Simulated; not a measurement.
Starting geometry of a relaxation: Al3O, start arrangement: rhombus, atoms in the order Al-Al-O-Al.

```xyz
4

Al     0.0000     1.0852     0.0000
Al     1.8883     0.0000     0.0000
O      0.0000    -1.0852     0.0000
Al    -1.8883     0.0000     0.0000
```
Charge 0, spin multiplicity 2.

Does this structure survive relaxation with PBE0-D3(BJ)/def2-TZVP, unrestricted, and what comes out?

After 8 energy evaluations the energy has fallen by 367.3 kJ/mol and the network of the start is kept, and the end is planar, 5 bonds (2 Al with 2 neighbours, 1 Al with 3 neighbours, 1 O with 3 neighbours). The end point (C2v): minimum.

Final geometry:
```xyz
4

Al     0.0000     1.5908     0.0000
Al     1.7920    -0.6050     0.0000
O      0.0000    -0.3807     0.0000
Al    -1.7920    -0.6050     0.0000
```

At the end point <S²> = 0.77. The multiplicity was held at 2; other spin states were not compared, and one may lie lower. Bonds are judged by distance (1.2 times the sum of covalent radii, 1.32 for bridging hydrogen, 1.5 where pieces are held stiffly; atoms across a flat four-ring of two O, N, S or halogen bridges, and doubly bridged s-block atoms, are not joined).
